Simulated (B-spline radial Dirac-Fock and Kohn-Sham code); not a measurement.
# Magnetic form factor of the 3d shell of Ra⁶²⁺

System: radium as Ra⁶²⁺, configuration 1s2 2s2 2p6 3s2 3p6 3d8.

These are calculated numbers from a radial B-spline solver; the model is relativistic Hartree-Fock (Dirac-Fock) wave functions, averaged over the configuration. ⟨j_K⟩ is the integral of the 3d radial density with the spherical Bessel function j_K(4πsr), s = sin θ/λ.

| s (Å⁻¹) | ⟨j0⟩ | ⟨j2⟩ | ⟨j4⟩ |
| --- | --- | --- | --- |
| 0 | 1.0000 | 0.0000 | 0.0000 |
| 0.07 | 0.9992 | 0.0003 | 0.0000 |
| 0.09 | 0.9987 | 0.0005 | 0.0000 |
| 0.11 | 0.9980 | 0.0008 | 0.0000 |
| 0.14 | 0.9967 | 0.0013 | 0.0000 |
| 0.17 | 0.9952 | 0.0019 | 0.0000 |
| 0.22 | 0.9920 | 0.0032 | 0.0000 |
| 0.27 | 0.9879 | 0.0048 | 0.0000 |
| 0.33 | 0.9820 | 0.0072 | 0.0000 |
| 0.41 | 0.9724 | 0.0110 | 0.0000 |
| 0.51 | 0.9577 | 0.0168 | 0.0001 |
| 0.63 | 0.9361 | 0.0252 | 0.0003 |
| 0.79 | 0.9014 | 0.0386 | 0.0006 |
| 0.97 | 0.8552 | 0.0560 | 0.0014 |
| 1.21 | 0.7839 | 0.0819 | 0.0032 |
| 1.5 | 0.6878 | 0.1150 | 0.0070 |

Radial moments of the shell: ⟨r²⟩ = 0.02258, ⟨r⁴⟩ = 0.0008594, ⟨r⁶⟩ = 4.954e-05 in powers of bohr.
